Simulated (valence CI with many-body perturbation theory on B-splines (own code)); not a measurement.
Which ion has this spectrum?

A relativistic CI+MBPT calculation for an atom or ion with 31 electrons gives these levels (eV):

```
  J  Parity       E     g
1/2     odd     0.0  0.65
1/2    even   179.7  2.04
3/2     odd   559.9  1.32
3/2    even   716.4  1.62
5/2    even   730.6  1.33
3/2    even   748.4  1.01
1/2    even   751.2  1.30
3/2    even   827.7  0.80
3/2     odd   927.0  1.31
5/2    even   933.6  1.19
3/2     odd   970.6  0.51
5/2     odd   984.2  1.01
1/2     odd  1004.8  0.42
3/2     odd  1009.0  1.24
```

The energies are calculated, and their last digits are not significant.

Question: Which is it?
A. Rf73+
B. Md70+
C. No71+
D. Fm69+

Answer: C. No71+, ground level (4s^2 4p1/2) J=1/2.

Cost: the calculation behind this took 2 min of wall time on one thread of Arm Neoverse V1. The host was shared, so the time is rough.
